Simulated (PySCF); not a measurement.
C3H6OSi. Atoms are numbered in the order given.

```xyz
11

O      1.9478     0.1265     0.8898
C      0.8352    -0.0037     0.4409
C     -0.2615    -1.0268     0.8352
C     -1.4086    -0.6420    -0.1474
Si    -0.3778     0.7814    -0.9250
H      0.1217    -2.0644     0.7174
H     -0.5194    -0.9091     1.9109
H     -2.3380    -0.3168     0.3588
H     -1.6751    -1.4511    -0.8547
H     -0.8752     2.1865    -0.6957
H      0.0026     0.6386    -2.3773
```
Charge 0, spin multiplicity 1.

The structure is a stationary point at PBE-D3(BJ)/def2-SVP. The geometry has at least one imaginary mode, so it is a saddle point at that level. The structure was generated by enumeration, and PubChem lists no compound with its InChIKey, so it may never have been made.

All values below come from PBE/def2-TZVP (PySCF).

The molecule is in vacuum.

```json
{
  "total_energy": "-482.30657 hartree",
  "highest_occupied_level": "-5.38 eV",
  "lowest_empty_level": "-2.63 eV",
  "orbital_gap": "2.74 eV",
  "dipole_moment": "2.63 D",
  "quadrupole, principal values (traceless, Buckingham form, about the centre of nuclear charge)": "-7.23, 3.26, 3.96 D·Å",
  "mean_static_polarisability": "67.8 bohr³ (10.05 Å³)",
  "polarisability_principal_values": "53.3, 67.8, 82.4 bohr³"
}
```
